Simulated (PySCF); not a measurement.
**Sm(III) with different ligands**

Computed with PySCF 2.14.0, PBE0, def2-SVP on the ligands, density fitting, scalar-relativistic core potentials, no spin-orbit coupling, vacuum. The metal has lcecp-1-SVP with ECP51. Each complex is relaxed within the symmetry of a template of the same shape. Distances are means of the shortest metal–ligand contacts, charges and spins Mulliken's; removal energies are rigid, with the ligand's formal charge and no counterpoise, so too large; for an anion taken off a cation in vacuum most of it is the attraction of opposite charges, and multiply charged cations can part far more cheaply with an electron moved from ligand to metal. lcecp potentials hold a fixed number of 4f electrons in the core, out of states, spins and gaps. Ligands: MeCN acetonitrile.

```json
{"complex": "[Sm(NH3)]3+", "point group": "C3v", "M–first ligand (Å)": "2.373", "charge on M (e)": "2.49", "removal of one first-named ligand (eV)": "5.50", "strongest infrared band, degenerate modes summed (cm⁻¹)": "–", "unstable modes (below −25 cm⁻¹)": "0"}
```

Question: Order these by the energy to remove one first-named ligand, lowest first.
A. [Sm(HCN)]3+
B. [Sm(H2O)]3+
C. [Sm(PH3)]3+
D. [Sm(MeCN)]3+
E. [Sm(H2CO)]3+

Answer: B (4.93), C (5.39), A (5.49), E (6.13), D (7.27).

Question: What else do they give?

Answer: 
| complex | point group | M–first ligand (Å) | charge on M (e) | removal of one first-named ligand (eV) | strongest infrared band, degenerate modes summed (cm⁻¹) | unstable modes (below −25 cm⁻¹) |
| --- | --- | --- | --- | --- | --- | --- |
| [Sm(H2O)]3+ | C2v | 2.230 | 2.57 | 4.93 | 3412 | 0 |
| [Sm(HCN)]3+ | C∞v | 2.266 | 2.52 | 5.49 | 2145 | 0 |
| [Sm(MeCN)]3+ | C3v | 2.180 | 2.36 | 7.27 | – | 0 |
| [Sm(PH3)]3+ | C3v | 2.959 | 2.32 | 5.39 | – | 0 |
| [Sm(H2CO)]3+ | C2v | 2.121 | 2.46 | 6.13 | 1438 | 0 |

One start shape was tried for each, so a minimum needn't be the lowest isomer.

Timing: 21 timed runs behind this (inputs of 4 to 7 atoms) took 0.1 to 57 s of wall time each (median 11 s), on 2 threads of various Arm Neoverse and Intel Xeon processors. The hosts were shared, so the times are rough.
